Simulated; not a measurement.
Program: an electronic-structure code.

input.yaml

```yaml
crystal:
  periodic: [false, false, false]
  atoms:
    - { symbol: B, position_ang: [-0.013676, -0.037413, -0.002284] }
    - { symbol: O, position_ang: [0.00777, -0.112667, 1.337449] }
    - { symbol: H, position_ang: [-0.878722, -0.155746, 1.721344] }
    - { symbol: Cl, position_ang: [1.510264, 0.047514, -0.857445] }
    - { symbol: Cl, position_ang: [0.136324, 0.062587, -0.002284] }
basis:
  gaussian: { orbitals: "6-31G*" }
hamiltonian:
  xc: pbe0
md:
  timestep: 0.5
  n_steps: 25
  ensemble: nvt_langevin
  temperature: 2000.0
  initial_velocities: maxwell_boltzmann
  seed: 475510
  friction: 0.05
```

Run as:

```bash
$ dft run input.yaml --threads 1 --pin off --max-ram 2048MiB --backend cpu --events-out ev --progress --plain --runs-dir out
```

Problem. Is this a sound run?

Solution. The last atom was typed 0.18 Å from the first. The program accepted the input, but its numbers aren't properties of this system. The run was cut off at its time limit.

```
md step     0: t =     0.00 fs  T =  1600.0 K  F+E_penalty+E_count = -25103.57632825 eV  E_kin = 1.034080 eV  (66 SCF iters)
md step     1: t =     0.50 fs  T = 33455321.5 K  F+E_penalty+E_count = -27724.62222521 eV  E_kin = 21622.174103 eV  (120 SCF iters)
md step     2: t =     1.00 fs  T = 31777734.1 K  F+E_penalty+E_count = -27737.33585973 eV  E_kin = 20537.949376 eV  (211 SCF iters)
md step     3: t =     1.50 fs  T = 30253631.9 K  F+E_penalty+E_count = -27759.66732465 eV  E_kin = 19552.922109 eV  (238 SCF iters)
md step     4: t =     2.00 fs  T = 28746740.2 K  F+E_penalty+E_count = -27759.61953239 eV  E_kin = 18579.018068 eV  (206 SCF iters)
md step     5: t =     2.50 fs  T = 27310063.4 K  F+E_penalty+E_count = -27758.34223985 eV  E_kin = 17650.493851 eV  (298 SCF iters)
md step     6: t =     3.00 fs  T = 25961866.5 K  F+E_penalty+E_count = -27757.93877720 eV  E_kin = 16779.154212 eV  (1661 SCF iters)
md step     7: t =     3.50 fs  T = 24687074.1 K  F+E_penalty+E_count = -27757.86933921 eV  E_kin = 15955.255840 eV  (298 SCF iters)
md step     8: t =     4.00 fs  T = 23481186.3 K  F+E_penalty+E_count = -27757.87570483 eV  E_kin = 15175.890572 eV  (387 SCF iters)
Error: SIGTERM received: run cancelled behind 674 evaluations of the mean field
```

Cost: the PBE0/6-31G* dynamics run behind this (5 atoms in its input) was stopped at its time limit after 90 s of wall time on one thread of Intel Xeon 6975P-C (Granite Rapids), with a peak memory of 0.18 GiB. The host was shared with other jobs. The program was a development build.
